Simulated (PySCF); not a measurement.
Diatomic cations of K with the halogens

CCSD(T) with double-zeta basis sets in PySCF, for the lowest determinant that a PBE0 search found; no spin–orbit coupling. De refers to high-spin ground-configuration atoms (the charge goes to the atom of lower measured ionisation energy or higher electron affinity, which is not always the lowest computed limit).

```csv
M,basis,"reference, frozen orbitals",charged atom,state (unpaired electrons),Re (Å),ωe (cm⁻¹),De (eV)
F,x2c-SVPall,"UHF, 6",K+,doublet (π ↑),2.942,102,0.17
Br,x2c-SVPall,"UHF, 14",K+,doublet (π ↑),3.474,83.9,0.28
I,x2c-SVPall,"UHF, 23",K+,doublet (π ↑),3.663,82.0,0.33
At,def2-SVP,"UHF, 9",K+,doublet (π ↑),3.788,72.9,n/a
```

The shortest bond is that of KF⁺ (2.942 Å), the longest that of KAt⁺ (3.788 Å).

The rows differ in basis set, which adds steps of its own.

Down a group the atoms grow and get heavier, so bonds lengthen and wavenumbers fall; this series shows no clear exception.

Correlated steps freeze the inner cores (6 to 23 orbitals); shallow outer-core shells are correlated. Weak bonds: KBr⁺, KF⁺, KI⁺. Basis-set superposition, not corrected here, can be much of De in a small basis, most of all at correlated wavefunction levels. These are scalar-relativistic numbers at best; spin–orbit coupling would shift them, the dissociation energy most. For an ion De counts to the pair picked by the measured ionisation energies or electron affinities, which need not be the lowest pair at this level. States were picked by a PBE0 search and need not be the measured ground states.
